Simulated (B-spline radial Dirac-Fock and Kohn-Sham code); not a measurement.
# Characteristic X-ray lines: Hs³⁶⁺

System: the Hs³⁶⁺ ion, configuration [Xe] 4f14 5d4 (predicted ground configuration).

The computed values come from a radial finite-basis atomic code: ΔSCF Dirac-Fock with Breit, self-energy and vacuum polarisation, finite nucleus, configuration average. A line energy is the difference of two single-hole energies; the list is a selection of electric-dipole transitions between resolved j subshells. Correlation and solid-state effects are left out.

| line | energy (eV) | wavelength (Å) |
| --- | --- | --- |
| K-N3 | 171293.4 | 0.072381 |
| K-N2 | 170686.9 | 0.072638 |
| K-M3 | 166349.8 | 0.074532 |
| K-M2 | 164239.2 | 0.075490 |
| K-L3 | 148041.7 | 0.083750 |
| K-L2 | 139323.5 | 0.088990 |
| L1-O3 | 34553.3 | 0.35882 |
| L1-N3 | 33027.2 | 0.37540 |
| L1-N2 | 32420.7 | 0.38242 |
| L2-N4 | 32330.8 | 0.38349 |
| L2-N1 | 31129.7 | 0.39828 |
| L1-M3 | 28083.6 | 0.44148 |
| L2-M4 | 27768.1 | 0.44650 |
| L1-M2 | 25973.0 | 0.47736 |
| L3-O1 | 24471.9 | 0.50664 |
| L2-M1 | 24425.8 | 0.50759 |
| L3-N5 | 23715.6 | 0.52280 |
| L3-N4 | 23612.7 | 0.52507 |
| L3-N1 | 22411.5 | 0.55322 |
| L3-M5 | 19423.9 | 0.63831 |
| L3-M4 | 19049.9 | 0.65084 |
| L3-M1 | 15707.7 | 0.78932 |
| M3-N5 | 5407.5 | 2.2928 |
| M4-N6 | 5136.5 | 2.4138 |
| M5-N7 | 4792.0 | 2.5873 |
| M5-N6 | 4762.5 | 2.6033 |
| M5-N3 | 3827.8 | 3.2390 |
| M4-N2 | 3595.3 | 3.4485 |
